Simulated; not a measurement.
Consider the isomerisation: `C[S][Al]([OH])[SiH3]` → `C[O][AlH][SiH2]S`.

Gas-phase electronic energies from the program, PBE0-D4/def2-TZVP geometries. CBS: MP2 limit from def2 TZ/QZ plus the TZ coupled-cluster correction, frozen cores. One conformer a species, not always the lowest.

```tsv
species	HF/def2-QZVPP energy (Eh)
`C[S][Al]([OH])[SiH3]`	-1045.40074
`C[O][AlH][SiH2]S`	-1045.36542
```

Work out ΔE.

ΔE = (-1045.36542) − (-1045.40074) = 0.03532 Eh = +22.2 kcal/mol. CCSD(T)/CBS gives +25.5 kcal/mol.

Largest T1 diagnostic among the species: 0.013.

In def2-TZVPP, CCSD(T) changes the Hartree–Fock value by +2.6 kcal/mol (the triples alone add +0.4 kcal/mol) and MP2 changes it by +3.9 kcal/mol.

Wall time of a run on species here: PBE0-D4/def2-TZVP vibrational analysis, 3.9 min. It ran on 4 threads of virtual AMD Turin. Shared host; development build.
